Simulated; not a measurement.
Reactions of `F[CH2][GeH2][Cl]`.

Isolated molecules relaxed with PBE0-D4/def2-TZVP; ΔE leaves out vibrations. CBS: MP2 limit from def2 TZ/QZ plus the TZ coupled-cluster correction, frozen cores. This one scheme is used for every species. No spin–orbit coupling; open shells (•) take unrestricted orbitals. For Ge outer-core shells are correlated without core-valence functions, which leaves a few kJ/mol of doubt a bond. Scalar relativity is left out up to krypton. Each species was taken in one conformer, which may not be the lowest.

**Question.** Order these by ΔE at CCSD(T)/CBS, lowest first. (Best estimate.)
A. `F[CH2][GeH2][Cl]` + H₂ → `[CH3][GeH2][Cl]` + H–F
B. `F[CH2][GeH2][Cl]` → `[CH2]F`• + `[Cl][GeH2]`•
C. `F[CH2][GeH2][Cl]` + `O=CCO` → `O=CCOCF` + `[Cl][GeH3]`
D. `F[CH2][GeH2][Cl]` + CH₃OH → `C[O][GeH2][Cl]` + `CF`
E. `F[CH2][GeH2][Cl]` + NH₃ → `[NH2][GeH2][CH2]F` + HCl
F. `F[CH2][GeH2][Cl]` → `[F][GeH2][CH2]Cl`
G. `F[CH2][GeH2][Cl]` → `[CH]F` + `[Cl][GeH3]`
H. `F[CH2][GeH2][Cl]` + `OCCCF` → `FCCCOCF` + `[Cl][GeH3]`

**Answer.** A (-145.3 kJ/mol), D (-55.7 kJ/mol), F (-23.0 kJ/mol), H (+3.6 kJ/mol), C (+22.1 kJ/mol), E (+70.6 kJ/mol), B (+329.9 kJ/mol), G (+372.5 kJ/mol).

Largest T1 diagnostic: 0.018, for `[CH]F`.

Wall-clock times of runs on species here: PBE0-D4/def2-TZVP relaxation (19 runs), 0.15 to 31 s each. They ran on 2 to 4 threads of various AMD EPYC and Arm Neoverse processors (where recorded), plus one NVIDIA H100 GPU for one of the runs. Some shared hosts and GPUs; development build.
